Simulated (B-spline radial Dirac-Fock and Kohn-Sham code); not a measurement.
These are calculated numbers from a B-spline atomic structure program; the model is Dirac-Fock ΔSCF + Breit + QED. Free neutral atoms.

Q: Order these X-ray lines by photon energy, lowest first.
A. Os Kβ2''
B. Au Kα2
C. Cm Kα2
D. At Kβ3
E. Eu Kβ1
F. Hf Kβ1

A: E (47033.2 eV), F (63227.5 eV), B (66985.7 eV), A (73313.7 eV), D (91718.0 eV), C (104577.4 eV).
